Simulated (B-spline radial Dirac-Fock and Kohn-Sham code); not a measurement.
**Scattering functions of Es²⁺**

System: Es²⁺, 1s2 2s2 2p6 3s2 3p6 3d10 4s2 4p6 4d10 4f14 5s2 5p6 5d10 5f11 6s2 6p6, inside a Watson sphere of charge -2 and radius 1.6 Å (a model of the Madelung potential; inside it an electron's potential energy is raised by 18.0 eV).

The run's input, task.json:

```json
{"items": [{
  "Z": 99,
  "q": 2,
  "cfg": [[1, 0, 2], [2, 0, 2], [2, 1, 6], [3, 0, 2], [3, 1, 6], [3, 2, 10], [4, 0, 2], [4, 1, 6], [4, 2, 10], [4, 3, 14], [5, 0, 2], [5, 1, 6], [5, 2, 10], [5, 3, 11], [6, 0, 2], [6, 1, 6]],
  "A": 252,
  "rrms": 5.8505,
  "watson": [-2, 1.6],
  "do": ["scatter"],
  "s": [0.0, 0.05, 0.1, 0.15, 0.2, 0.25, 0.3, 0.35, 0.4, 0.45, 0.5, 0.6, 0.7, 0.8, 0.9, 1.0, 1.1, 1.2, 1.4, 1.6, 1.8, 2.0, 2.5, 3.0, 3.5, 4.0, 5.0, 6.0],
  "pz": [0, 0.1, 0.13, 0.18, 0.24, 0.32, 0.42, 0.57, 0.76, 1.0, 1.3, 1.8, 2.4, 3.2, 4.3, 5.7, 7.6, 10.0, 14.0, 18.0, 24.0],
  "hv_scatter": [1000, 5000, 8047.8, 17479.3, 30000, 200000, 500000, 1000000]
}]}
```

Command: `python xray_run.py task.json out`

Level of theory: Dirac-Fock densities; a radial atomic solver. f₀ is the Fourier transform of the spherical electron density, S the Waller-Hartree incoherent function, and s = sin θ/λ. The electron scattering factor follows from the Mott-Bethe formula f_e = 0.023934 Å⁻¹·(Z − f₀)/s².

```csv
s (Å⁻¹),f₀,S,f_e (Å)
0,97.000,0.000,–
0.05,96.034,1.094,28.391
0.1,93.327,3.850,13.578
0.15,89.354,7.212,10.261
0.2,84.680,10.452,8.568
0.25,79.799,13.395,7.353
0.3,75.053,16.132,6.368
0.35,70.630,18.742,5.543
0.4,66.604,21.236,4.846
0.45,62.973,23.600,4.258
0.5,59.702,25.835,3.762
0.6,54.054,29.986,2.988
0.7,49.332,33.805,2.426
0.8,45.310,37.328,2.008
0.9,41.841,40.587,1.689
1,38.812,43.618,1.441
1.1,36.128,46.436,1.244
1.2,33.711,49.024,1.085
1.4,29.456,53.458,0.849
1.6,25.781,57.022,0.685
1.8,22.630,60.014,0.564
2,20.016,62.673,0.473
2.5,15.655,68.504,0.319
3,13.301,73.390,0.228
3.5,11.626,77.256,0.171
4,10.073,80.196,0.133
5,7.409,84.290,0.088
6,5.775,87.101,0.062
```

f₀ starts at the number of electrons, 97, and has fallen to half at s ≈ 0.72 Å⁻¹. The sum of ⟨r²⟩ over the electrons is 53.33 bohr². For an ion f_e diverges as s goes to zero, because of the net charge.

Values without a named source are computed, but for edge energies of neutral atoms, which are taken from tables.
